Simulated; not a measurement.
Ru, configuration [Ar] 3d10 4s2 4p5 4d7 5s1 4f1 (not the ground configuration).

All-electron calculation, Dirac Kohn-Sham, RPBE, spin-unpolarised, spherical densities, finite nucleus; open shells are shared between the two j in proportion to 2j + 1; Fermi nuclear charge, rms radius 4.4809 fm. Program: a radial shooting solver on a logarithmic mesh with Libxc functionals.

Energy parts (Ry):
total: -9059.72971
kinetic: 9427.46325
electron-nucleus: -21881.16024
Hartree: 3660.92409
exchange-correlation: -266.95680

Orbitals (lengths in bohr, moments of r in powers of bohr):
orbital	occ.	eigenvalue (Ry)	<r>	<r^4>	small-component weight
1s1/2	2	-1612.569	0.03343	5.907e-06	2.58e-02
2s1/2	2	-232.5810	0.1453	0.001074	5.35e-03
2p1/2	2	-214.9550	0.1236	0.0007078	5.35e-03
2p3/2	4	-205.3317	0.1284	0.0008014	5.16e-03
3s1/2	2	-41.70761	0.4022	0.05299	1.46e-03
3p1/2	2	-34.86994	0.3955	0.05383	1.40e-03
3p3/2	4	-33.23660	0.4061	0.05957	1.35e-03
3d3/2	4	-21.14493	0.3819	0.05824	1.24e-03
3d5/2	6	-20.82664	0.3853	0.06017	1.22e-03
4s1/2	2	-6.41335	1.013	2.031	3.51e-04
4p1/2	1.66667	-4.36532	1.096	2.973	3.01e-04
4p3/2	3.33333	-4.11156	1.125	3.313	2.88e-04
4d3/2	2.8	-1.08183	1.521	15.34	1.67e-04
4d5/2	4.2	-1.05409	1.538	16.12	1.64e-04
5s1/2	1	-0.73700	2.935	151.8	4.70e-05
5p1/2	0	-0.39945	3.753	430.5	2.79e-05
5p3/2	0	-0.38201	3.863	480.6	2.63e-05
6s1/2	0	-0.15101	8.169	9081	8.06e-06
4f5/2	0.428571	-0.03251	16.92	133800	9.20e-07
4f7/2	0.571429	-0.03251	16.92	133800	9.20e-07

The highest occupied level is 4f7/2 at -0.442 eV. The configuration is held as typed, so some empty levels lie below it. The electron density at the nucleus is 1.102e+05 e/bohr^3.

Cost: the run behind this took 0.21 s (wall time) on one thread (processor not recorded).
